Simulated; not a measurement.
Values are calculated unless marked as measured or tabulated.
Species: Am6+. Configuration: [Hg] 5f(5/2: 4, 7/2: 0) 6p(1/2: 2, 3/2: 3) (not the ground configuration). Level of theory: Dirac Kohn-Sham, relativistic LDA (MacDonald-Vosko exchange, VWN5 correlation), spin-unpolarised, spherical densities, finite nucleus; Fermi nuclear charge, rms radius 5.9048 fm (a radial shooting solver on a logarithmic mesh with Libxc functionals).

Normalised radial functions P(r) = r R(r) (large component), r in bohr:

| r | 5d3/2 |
|---|---|
| 0.0005297 | 0.0000 |
| 0.0006118 | 0.0000 |
| 0.0007065 | 0.0000 |
| 0.000816 | 0.0001 |
| 0.0009499 | 0.0001 |
| 0.001097 | 0.0001 |
| 0.001267 | 0.0001 |
| 0.001463 | 0.0002 |
| 0.00169 | 0.0003 |
| 0.001952 | 0.0004 |
| 0.002272 | 0.0005 |
| 0.002624 | 0.0007 |
| 0.00303 | 0.0010 |
| 0.0035 | 0.0014 |
| 0.004042 | 0.0020 |
| 0.004668 | 0.0027 |
| 0.005434 | 0.0039 |
| 0.006275 | 0.0054 |
| 0.007247 | 0.0076 |
| 0.00837 | 0.0107 |
| 0.009666 | 0.0149 |
| 0.01116 | 0.0209 |
| 0.01289 | 0.0290 |
| 0.01501 | 0.0409 |
| 0.01733 | 0.0562 |
| 0.02002 | 0.0766 |
| 0.02312 | 0.1034 |
| 0.0267 | 0.1376 |
| 0.03083 | 0.1805 |
| 0.0359 | 0.2353 |
| 0.04146 | 0.2957 |
| 0.04788 | 0.3613 |
| 0.05529 | 0.4270 |
| 0.06386 | 0.4839 |
| 0.07375 | 0.5199 |
| 0.08585 | 0.5188 |
| 0.09915 | 0.4650 |
| 0.1145 | 0.3479 |
| 0.1322 | 0.1651 |
| 0.1527 | -0.0709 |
| 0.1764 | -0.3297 |
| 0.2053 | -0.5743 |
| 0.2371 | -0.7188 |
| 0.2739 | -0.7255 |
| 0.3163 | -0.5662 |
| 0.3653 | -0.2496 |
| 0.4218 | 0.1746 |
| 0.4872 | 0.6246 |
| 0.5672 | 1.0254 |
| 0.655 | 1.2558 |
| 0.7564 | 1.3064 |
| 0.8736 | 1.1929 |
| 1.009 | 0.9691 |
| 1.165 | 0.7034 |
| 1.356 | 0.4432 |
| 1.567 | 0.2528 |
| 1.809 | 0.1264 |
| 2.089 | 0.0546 |
| 2.413 | 0.0199 |
| 2.787 | 0.0060 |
| 3.244 | 0.0013 |
| 3.747 | 0.0002 |
| 4.327 | 0.0000 |
| 4.997 | 0.0000 |

5d3/2: eigenvalue -194.06 eV, 2 radial nodes at r = 0.147, 0.399 bohr, <r> = 0.801 bohr, 90 % of the charge inside 1.16 bohr.

Cost: the run behind this took 0.19 s on one thread (processor not recorded).
